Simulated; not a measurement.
Al+, 12 electrons, occupied as [Ne] 3s2.

All-electron calculation, non-relativistic Kohn-Sham, PBE, spin-polarised, spherical densities, point nucleus. Program: a radial shooting solver on a logarithmic mesh with Libxc functionals.

Energy parts (eV):
total: -6585.506
kinetic: 6575.221
electron-nucleus: -15632.336
Hartree: 2966.941
exchange-correlation: -495.332

Orbitals (lengths in bohr, moments of r in powers of bohr; r(90%) holds 90 % of the orbital's charge):
orbital	occ.	eigenvalue (eV)	r(90%)	<r>	<r^4>
1s	2	-1516.172	0.215	0.1205	0.0009906
2s	2	-116.0560	0.993	0.6276	0.4193
2p	6	-78.0340	1.02	0.6034	0.4909
3s	2	-14.7848	3.59	2.381	70.29

The highest occupied level is 3s at -14.785 eV. Summed over all electrons, <r^2> = 16.84 bohr^2, which gives a Langevin (diamagnetic) susceptibility term of -13.3 x 10^-6 cm^3/mol. The density falls to 0.001 e/bohr^3 at r = 3.89 bohr. The electron density at the nucleus is 1407 e/bohr^3. Virial ratio -V/T = 2.00156.

The run behind this took 0.09 s on one thread (processor not recorded).
